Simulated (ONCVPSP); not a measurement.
Pseudopotential generation for francium (Fr): ONCV, PBE, scalar-relativistic.

```json
{
  "Element": "Fr",
  "Generator": "ONCVPSP 4.0.1",
  "Type": "optimised norm-conserving Vanderbilt (ONCV)",
  "Functional": "PBE",
  "Relativity": "scalar-relativistic",
  "Frozen core": "[Xe] 4f14 5d10",
  "Valence charge": "9",
  "Reference configuration": "6s2 6p6 7s1",
  "Partial waves": "6s+7s: rc 3.60 bohr, ncon 3, nbas 7, qcut 4 1/bohr, 2 projectors; 6p: rc 2.65 bohr, ncon 4, nbas 7, qcut 6.2 1/bohr, 2 projectors, debl 2.4 Ha; d scattering state at 0.44 Ha: rc 3.60 bohr, ncon 4, nbas 8, qcut 2.9 1/bohr, 2 projectors, debl 2.2 Ha",
  "Local potential": "polynomial inside 1.95 bohr (lpopt 3, dvloc0 0 Ha)",
  "Core correction": "none"
}
```

In the d channel the program set the typed energies aside and used 0.050, 2.250 Ha.

All-electron outer shells of the reference configuration (PBE, scalar-relativistic, ld1.x):

| shell | level (eV) | outermost node (bohr) | outermost maximum (bohr) |
| --- | --- | --- | --- |
| 6s | -28.45 | 0.88 | 1.58 |
| 6p | -12.21 | 1.01 | 1.93 |
| 7s | -2.17 | 2.12 | 4.58 |

Problem. Estimate the cutoffs (Ha) at which the residual kinetic energy of the hardest occupied pseudo-wave falls to 1 and 0.1 mHa per electron.

Solution. 9.8 Ha and 12 Ha.

Problem. What does a ghost test show?

Solution. No bound ghost flagged; GHOST(+) flagged for s at 42.6 eV.

Problem. Which valence shell sets the plane-wave cutoff?

Solution. 6p: 10 Ha for 1 mHa per electron, against 2 Ha for 6s.

Problem. Tests: 6s2 6p6 7s0; 6s2 6p6 7s0.5; 6s2 6p6 7s0 7p1; 6s1 6p6 7s1. Which has the largest error in its energy relative to the reference configuration, and how large is it?

Solution. 6s1 6p6 7s1, with -316 meV (all-electron minus pseudo) on +33.31 eV.

Cost: the ONCVPSP run behind this took 4 s of wall time on one thread (processor not recorded).
